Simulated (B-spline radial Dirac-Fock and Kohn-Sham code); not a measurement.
# Rn³⁺: non-radiative channels of the 4d3/2 vacancy

System: the Rn³⁺ ion in the configuration [Xe] 4f14 5d10 6s2 6p3.

Model: one-electron (LDA, Dirac) transition rates at Dirac-Fock energies. Program: a radial atomic solver. Kinetic energies are configuration averages from the vacuum level; the two-hole energies are estimated from single-hole states.

| transition | kinetic energy (eV) | width (meV) | share (%) |
| --- | --- | --- | --- |
| N4-N6N6 | 29.44 | 316 | 4.8 |
| N4-N6N7 | 35.36 | 1020 | 15.4 |
| N4-N6O1 | 54.42 | 693 | 10.5 |
| N4-N7O1 | 61.24 | 55.8 | 0.8 |
| N4-N6O2 | – | 581 | 8.8 |
| N4-N7O2 | – | 101 | 1.5 |
| N4-N6O3 | 143.5 | 771 | 11.7 |
| N4-N6O4 | 226.5 | 713 | 10.8 |
| N4-N6O5 | 231.2 | 743 | 11.3 |
| N4-N7O4 | 233.1 | 782 | 11.8 |
| N4-O1O4 | 242.3 | 71.8 | 1.1 |
| N4-N6P1 | 264.8 | 122 | 1.8 |
| N4-N6P3 | 285.2 | 57.4 | 0.9 |
| N4-O3O4 | 329.5 | 93.0 | 1.4 |
| N4-O4O4 | 410.9 | 53.8 | 0.8 |
| N4-O4O5 | 415.3 | 106 | 1.6 |

A dash stands for an energy that rests on an unreliable hole state.

Coster-Kronig rates are the weakest part of this model and often come out 1.5 to 2.5 times too large. The listed channels hold 95 % of the non-radiative rate. Summed by principal shells, of 6.60 eV in all: NNO 68.5 %, NNN 20.5 %, NOO 6.9 %, NNP 3.6 %, NOP 0.4 %.

Values without a named source are computed, but for edge energies of neutral atoms, which are taken from tables.
